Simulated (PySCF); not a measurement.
Two-component Hartree-Fock for Np³⁺ (neptunium, charge +3)

Start: [Rn] 5f4; 5f5/2 filled at m_j = -1/2, +1/2, +3/2, +5/2. Calculated with PySCF 2.14 in dyall-v2z (26s23p17d12f2g, 282 functions): generalised Hartree-Fock with the X2C-1e Hamiltonian and a Gaussian nucleus; one run each with spin-orbit coupling (SO) switched off, then screened by Boettger's factors.

| spinor shell | electrons | ε, spin-free (eV) | ε, screened SO (eV) | weight of nominal j (screened SO) | rms radius, screened SO (bohr) |
| --- | --- | --- | --- | --- | --- |
| 1s1/2 | 2 | -119450.8 | -119365.4 | 1.000 | 0.0150 |
| 2s1/2 | 2 | -22627.4 | -22599.8 | 1.000 | 0.0609 |
| 2p1/2 | 2 | -18794.4 | -21780.2 | 1.000 | 0.0509 |
| 2p3/2 | 4 | -18794.4 | -17739.7 | 1.000 | 0.0606 |
| 3s1/2 | 2 | -5838.7 | -5829.4 | 1.000 | 0.155 |
| 3p1/2 | 2 | -4764.5 | -5457.0 | 1.000 | 0.147 |
| 3p3/2 | 4 | -4764.5 | -4512.3 | 1.000 | 0.167 |
| 3d3/2 | 4 | -3817.3 | -3928.6 | 1.000 | 0.145 |
| 3d5/2 | 6 | -3817.3 | -3736.9 | 1.000 | 0.150 |
| 4s1/2 | 2 | -1561.9 | -1558.6 | 1.000 | 0.334 |
| 4p1/2 | 2 | -1205.7 | -1388.8 | 1.000 | 0.334 |
| 4p3/2 | 4 | -1205.7 | -1137.7 | 1.000 | 0.371 |
| 4d3/2 | 4 | -840.17 | -866.99 | 1.000 | 0.370 |
| 4d5/2 | 6 | -840.17 | -819.68 | 1.000 | 0.381 |
| 4f5/2 | 6 | -455.96 | -461.51 | 0.998 | 0.372 |
| 4f7/2 | 8 | -455.96 | -448.65 | 0.998 | 0.377 |
| 5s1/2 | 2 | -381.81 | -380.63 | 1.000 | 0.696 |
| 5p1/2 | 2 | -268.36 | -312.33 | 0.999 | 0.726 |
| 5d3/2 | 4 | -142.47 | -149.82 | 0.947 | 0.911 |
| 5d5/2 | 6 | -142.47 | -136.52 | 0.965 | 0.931 |
| 6s1/2 | 2 | -82.752 | -82.513 | 1.000 | 1.54 |
| 6p1/2 | 2 | -52.233 | -60.796 | 0.985 | 1.70 |
| 6p3/2 | 4 | -52.233 | -49.005 | 0.993 | 1.93 |
| 5f5/2 | 4 | -35.096 | -34.980 | 0.797 | 1.43 |

Problem. Where does 5p3/2 lie, and what is the 5p spin-orbit splitting (screened SO)?

Solution. At -251.44 eV, 60.885 eV above 5p1/2.

```csv
quantity,spin-free,screened SO
E (hartree),-28737.28427,-28828.96635
M_J,4,4
⟨J²⟩,24.012,22.395
⟨L²⟩,42.008,41.115
⟨S²⟩,6.004,5.988
```

The determinant has a definite M_J but mixes levels of different J.

Each row is a mean over spinors that exchange with the open shell spreads, by up to 7.607 eV (5d3/2).

Rows whose weight is well below 1 are mixtures of j = l ± 1/2: exchange outweighs spin-orbit coupling there, and the label is only the starting occupation.

Breit and QED terms are absent; they matter most for the inner s and p1/2 levels.

Densities and radii are taken from the X2C orbitals without a picture-change correction, which distorts them close to the nucleus.

Without spin-orbit coupling the j labels of p, d and f shells carry no meaning; the spin-free column gives the mean over the occupied spinors of each nl shell, and its ⟨J²⟩ belongs to a mixture of degenerate components.

Of two timed runs behind this, the shorter took 25 s of wall time and the longer 3.4 min, on 8 threads of Intel Xeon 6975P-C. The hosts were shared with other jobs, which can slow a run. Work shared with other runs, such as the integrals, isn't counted.
